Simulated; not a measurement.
Gas-phase electronic energies from the program, PBE0-D4/def2-TZVP geometries. CCSD(T)/CBS is the MP2 limit (def2-TZVPP, def2-QZVPP) plus CCSD(T) − MP2 in def2-TZVPP, frozen cores. This one scheme is used for every species. DFT in def2-TZVPP. B3LYP here is the variant with VWN-RPA as its local correlation; programs differ in this. Each species was taken in one conformer, which may not be the lowest.

Consider the formal exchange of groups at a C–C bond: `BCCCO` + `OC=S` → `BCC(O)=S` + `CCO`.

```csv
level,ΔE (kJ/mol),difference from CCSD(T)/CBS
PBE0-D4,-33.8,-4.2
B3LYP-D4,-31.4,-1.8
ωB97M-V,-30.7,-1.1
B2PLYP,-30.2,-0.6
PBE,-32.8,-3.2
r2SCAN,-35.4,-5.8
B3LYP,-30.0,-0.4
HF/def2-TZVPP,-29.3,0.3
SCS-MP2/def2-TZVPP,-27.9,1.7
CCSD/def2-TZVPP,-27.6,2.0
CCSD(T)/def2-TZVPP,-28.5,1.1
HF/def2-QZVPP,-29.3,0.3
MP2/def2-QZVPP,-31.4,-1.8
SCS-MP2/def2-QZVPP,-28.5,1.1
HF/CBS(def2),-29.3,0.3
MP2/CBS(def2),-31.8,-2.2
CCSD(T)/CBS,-29.6,0
```

Largest T1 diagnostic among the species: 0.018.

CCSD(T)/CBS has its own doubt, a few kJ/mol and more with outer-core shells, so smaller differences from it don't rank the levels.

Wall-clock times of runs on species here (5 to 14 atoms): PBE0-D4/def2-TZVPP single point (4 runs), 1.3 to 2.6 s each; PBE0-D4/def2-TZVP vibrational analysis (3 runs), 22 s to 1.7 min each. They ran on 2 to 4 threads of various Arm Neoverse and Intel Xeon processors (where recorded). Some hosts were shared with other jobs. The program was a development build.
